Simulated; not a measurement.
The protactinium ion Pa2+, configuration [Rn] 5f2 6d1. All-electron calculation, scalar-relativistic Kohn-Sham, PBE, spin-polarised, spherical densities, finite nucleus; open shells are filled with parallel spins first (spin-orbit coupling, left out, can overturn this in heavy ions); Fermi nuclear charge, rms radius 5.6995 fm; hard spherical wall at 6 bohr. Program: a radial shooting solver on a logarithmic mesh with Libxc functionals.

Unscreened Slater integrals over Kohn-Sham orbitals (hartree). They are taken over the spin-up orbitals. Empty in this configuration: 7s.

integral      value
F0(6d,6d)   0.33942
F2(6d,6d)   0.18536
F4(6d,6d)   0.12516
F0(6d,5f)   0.40170
F2(6d,5f)   0.15163
F4(6d,5f)  0.086004
G1(6d,5f)   0.10767
G3(6d,5f)  0.077696
G5(6d,5f)  0.057719
F0(6d,6p)   0.38857
F2(6d,6p)   0.18758
G1(6d,6p)   0.20245
G3(6d,6p)   0.12784
F0(6d,6s)   0.40552
G2(6d,6s)  0.098679
F0(6d,7s)   0.29902
G2(6d,7s)   0.11424
F0(5f,5f)   0.59747
F2(5f,5f)   0.29088
F4(5f,5f)   0.18704
F6(5f,5f)   0.13619
F0(5f,6p)   0.52439
F2(5f,6p)   0.24714
G2(5f,6p)   0.18579
G4(5f,6p)   0.13343
F0(5f,6s)   0.59227
G3(5f,6s)   0.20223
F0(5f,7s)   0.33456
G3(5f,7s)  0.033270
F0(6p,6p)   0.48661
F2(6p,6p)   0.26668
F0(6p,6s)   0.53035
G1(6p,6s)   0.33191
F0(6p,7s)   0.32525
G1(6p,7s)  0.039859
F0(6s,6s)   0.59498
F0(6s,7s)   0.33530
G0(6s,7s)  0.017947
F0(7s,7s)   0.27642

Derived for the open shells (J is the average intra-shell exchange parameter used in DFT+U). 5f: F4/F2 = 0.643, F6/F2 = 0.468, J = (286 F2 + 195 F4 + 250 F6)/6435 = 0.02389 hartree. 6d: Racah B = F2/49 - 5 F4/441 = 0.002364 hartree, C = 35 F4/441 = 0.009933 hartree, C/B = 4.20, F4/F2 = 0.675, J = (F2 + F4)/14 = 0.02218 hartree.

Timing: the calculation behind this needed 0.33 s of wall time on one thread (processor not recorded).
